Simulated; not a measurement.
Values are calculated unless marked as measured or tabulated.
Problem. The bohrium ion Bh5+, 102 electrons, occupied as [Rn] 5f14 6d2. Code: a radial shooting solver on a logarithmic mesh with Libxc functionals. Model: Dirac Kohn-Sham, LB94 model potential, spin-unpolarised, spherical densities, finite nucleus; open shells fill j = l - 1/2 first; Fermi nuclear charge, rms radius 5.97 fm (estimated from 0.836 A^(1/3) + 0.57 fm). Some entries of the table are withheld. Estimate them.

orbital,occ.,eigenvalue (eV),<r^2> (bohr^2),<1/r> (bohr^-1)
1s1/2,2,-169811.2,0.0001648,166.4
2s1/2,2,-33822.14,0.002358,43.86
2p1/2,2,-32905.96,0.001546,44.27
2p3/2,4,-24455.16,0.002695,27.26
3s1/2,2,-8990.639,0.01546,15.55
3p1/2,2,-8543.146,(1),15.56
3p3/2,4,-6523.368,(2),11.04
3d3/2,4,-5811.428,0.01438,10.94
3d5/2,6,-5446.805,0.01591,10.20
4s1/2,2,-2542.360,0.07000,6.632
4p1/2,2,(3),(4),6.556
4p3/2,4,(5),(6),5.011
4d3/2,4,-1422.683,0.08882,(7)
4d5/2,6,-1327.513,0.09594,(8)
4f5/2,6,-878.8074,0.08368,(9)
4f7/2,8,-851.2696,0.08686,(10)
5s1/2,2,-670.4955,0.2751,3.069
5p1/2,2,-576.7778,0.2879,2.967
5p3/2,4,-420.1854,0.3929,2.347
5d3/2,4,-282.6445,0.4560,2.137
5d5/2,6,-260.1764,0.4957,2.026
6s1/2,2,-162.0429,1.217,1.323
6p1/2,2,-130.5557,1.421,1.212
5f5/2,6,-102.7262,0.7788,1.605
6p3/2,4,-100.9138,2.046,0.9614
5f7/2,8,-98.5698,0.8197,1.561
6d3/2,2,-64.5106,3.219,(11)
6d5/2,0,-61.7997,3.500,(12)

Solution. 
(1) 3p1/2 <r^2> (bohr^2): 0.01358
(2) 3p3/2 <r^2> (bohr^2): 0.01954
(3) 4p1/2 eigenvalue (eV): -2326.553
(4) 4p1/2 <r^2> (bohr^2): 0.06822
(5) 4p3/2 eigenvalue (eV): -1764.266
(6) 4p3/2 <r^2> (bohr^2): 0.09272
(7) 4d3/2 <1/r> (bohr^-1): 4.848
(8) 4d5/2 <1/r> (bohr^-1): 4.586
(9) 4f5/2 <1/r> (bohr^-1): 4.370
(10) 4f7/2 <1/r> (bohr^-1): 4.272
(11) 6d3/2 <1/r> (bohr^-1): 0.7506
(12) 6d5/2 <1/r> (bohr^-1): 0.7147

The calculation behind this needed 0.16 s of wall time on one thread (processor not recorded).
